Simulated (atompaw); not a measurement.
## Cutoff test, Mn, PAW (atompaw)

atompaw 4.2.0.5 input, output lines left out:

```
Mn 25
GGA-PBE scalarrelativistic loggrid 1500 logderivrange -2 5 176
4 4 3 0 0 0
4 1 0
3 2 5
0 0 0
c
c
c
v
c
c
v
v
2
3.00 2.85 1.95 2.60
y
1.3
n
y
0.8
n
y
0.75
n
custom polynom2 7 10 vanderbiltortho sinc
3 0 vpsmatchnc
2.60
3.00
3.00
3.00
2.00
2.00
```

The pseudo-atom Hamiltonian at the reference potential is diagonalised in spherical Bessel functions j_l(qr) that vanish at 20 bohr, with q² up to the cutoff. All-electron valence levels (Ry): 4s -0.3754, 4p -0.1007, 3d -0.4977.

How do the lowest levels (Ry) of each channel move with the cutoff, and are there ghosts?

```csv
cutoff (Ry),s #1,s #2,p #1,p #2,d #1,d #2,f #1,Σ f·Δε (mRy)
8,-0.3753,0.0027,-0.1005,0.0465,0.0484,0.1095,0.1097,2730.4
10,-0.3753,0.0026,-0.1006,0.0464,-0.1029,0.0617,0.1097,1973.9
12,-0.3754,0.0022,-0.1006,0.0464,-0.3327,0.0586,0.1097,824.8
15,-0.3754,-0.3065,-0.1007,0.0464,-0.4437,0.0580,0.1097,269.9
21,-1.1440,-0.3753,-0.1007,0.0464,-0.4966,0.0578,0.1097,5.6
25,-1.3509,-0.3754,-0.1007,0.0464,-0.4975,0.0578,0.1097,0.9
30,-1.6046,-0.3754,-0.1007,0.0464,-0.4975,0.0578,0.1097,0.7
35,-1.7809,-0.3754,-0.1007,0.0464,-0.4976,0.0578,0.1097,0.5
400,-1.9412,-0.3754,-0.1007,0.0464,-0.4977,0.0578,0.1097,0.0
```

Result: ghost state, extra bound levels that the all-electron valence spectrum of the same l lacks: s at -26.4 eV (a true bound ghost makes a file unfit for plane-wave use); 10 mRy is reached at 21 Ry and 1 mRy at 25 Ry.

Timing: the atompaw run behind this took 15 s of wall time on one thread (processor not recorded).
